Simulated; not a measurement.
System: LiOH, charge 0, multiplicity 1. SMILES: [Li][OH]
Geometry from a B3LYP-D3(BJ)/def2-TZVP optimisation:
```
O
H 1 0.9514
Li 1 1.5725 2 180.00
```
Charge 0, spin multiplicity 1.

Wanted: vertical triplet-singlet gap, E(triplet) - E(singlet), in eV. Terms: each state is the SCF solution reached for its charge and spin; open shells spin-unrestricted; six Cartesian d functions in 6-31G* and its kin unless marked 5d; non-relativistic; no dispersion term unless named; frozen cores in correlated levels; no spin-orbit coupling. Ab initio and DFT rows: single points at B3LYP-D3(BJ) geometries. Levels can end on unlike triplets.

```tsv
species	coefficient	E at MP2/6-31G*, Eh	E at wB97X-V/def2-TZVPD, Eh
charge 0, triplet	+1	-82.93879	-83.20366
charge 0, singlet	-1	-83.10372	-83.37923
```

 1 Eh = 27.2114 eV.

**Question.** Work the quantity out at each level.

**Answer.** 
- MP2/6-31G*: the sum of coefficient times E is 0.16493 Eh, or 4.488 eV. Result: 4.49 eV.
- wB97X-V/def2-TZVPD: the sum of coefficient times E is 0.17557 Eh, or 4.778 eV. Result: 4.78 eV.
